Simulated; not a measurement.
Results of a calculation; reference values are marked as such.
Species: Es XIV. Configuration: [Hg] 5f4 6p2.

Code: a radial shooting solver on a logarithmic mesh with Libxc functionals. Model: Dirac Kohn-Sham, BLYP, spin-unpolarised, spherical densities, finite nucleus; open shells fill j = l - 1/2 first; Fermi nuclear charge, rms radius 5.85 fm (estimated from 0.836 A^(1/3) + 0.57 fm).

Energy parts (eV):
part                       energy
total                  -923130.30
kinetic                1180317.96
electron-nucleus      -2408397.36
Hartree                 319695.60
exchange-correlation    -14746.50

Orbitals (lengths in bohr, moments of r in powers of bohr; r(max) is where P^2 peaks; r(90%) holds 90 % of the orbital's charge):
orbital  occ.  eigenvalue (eV)  r(90%)    r(max)       <r^4>      <r>  small-component weight
1s1/2       2        -138837.8  0.0228  0.007067   1.315e-07  0.01220                1.51e-01
2s1/2       2        -26876.34  0.0801   0.04325  0.00001713  0.05032                3.62e-02
2p1/2       2        -26030.25  0.0689   0.03013   9.521e-06  0.04024                3.65e-02
2p3/2       4        -20480.39  0.0838   0.04002  0.00002060  0.05148                2.98e-02
3s1/2       2        -7119.389   0.195    0.1226   0.0006079   0.1315                1.26e-02
3p1/2       2        -6723.796   0.187    0.1129   0.0005066   0.1229                1.26e-02
3p3/2       4        -5420.555   0.214    0.1323   0.0008862   0.1430                1.06e-02
3d3/2       4        -4795.270   0.191    0.1011   0.0005499   0.1227                1.05e-02
3d5/2       6        -4542.925   0.198    0.1062   0.0006418   0.1285                1.00e-02
4s1/2       2        -2063.712   0.407    0.2719     0.01187   0.2838                4.70e-03
4p1/2       2        -1879.600   0.407    0.2669     0.01182   0.2807                4.61e-03
4p3/2       4        -1526.828   0.460    0.3038     0.01940   0.3191                3.85e-03
4d3/2       4        -1235.143   0.463    0.2904     0.01946   0.3129                3.63e-03
4d5/2       6        -1172.102   0.478    0.3006     0.02218   0.3239                3.46e-03
4f5/2       6        -788.0974   0.471    0.2511     0.02076   0.3068                3.12e-03
4f7/2       8        -770.6578   0.479    0.2555     0.02208   0.3121                3.05e-03
5s1/2       2        -651.6806   0.809    0.5528      0.1891   0.5746                1.65e-03
5p1/2       2        -575.3818   0.838    0.5638      0.2161   0.5908                1.55e-03
5p3/2       4        -482.4001   0.943    0.6355      0.3477   0.6665                1.28e-03
5d3/2       4        -368.8338    1.03    0.6701      0.4935   0.7185                1.09e-03
5d5/2       6        -354.3565    1.07    0.6917      0.5587   0.7417                1.03e-03
6s1/2       2        -262.4762    1.57     1.091       2.678    1.127                5.47e-04
6p1/2       2        -234.2849    1.66     1.148       3.372    1.191                4.96e-04
5f5/2       4        -223.6064    1.31    0.7809       1.234   0.8818                7.14e-04
5f7/2       0        -220.7871    1.33    0.7925       1.300   0.8943                6.96e-04
6p3/2       0        -209.4609    1.84     1.281       5.062    1.321                4.22e-04

The highest occupied level is 5f5/2 at -223.61 eV. For comparison, the ionisation energy in NIST's Atomic Spectra Database is 252 eV (theoretical). In exact Kohn-Sham theory the highest level is minus the ionisation energy, but local and semilocal functionals leave it too shallow, through self-interaction and a potential that decays too fast; potentials with the right tail come closer.

Beside tabulated values, note that spin-unpolarised runs miss the spin-polarisation part of the exchange energy of open shells.

Time and hardware: the calculation behind this took 0.17 s of wall time on one thread (processor not recorded).
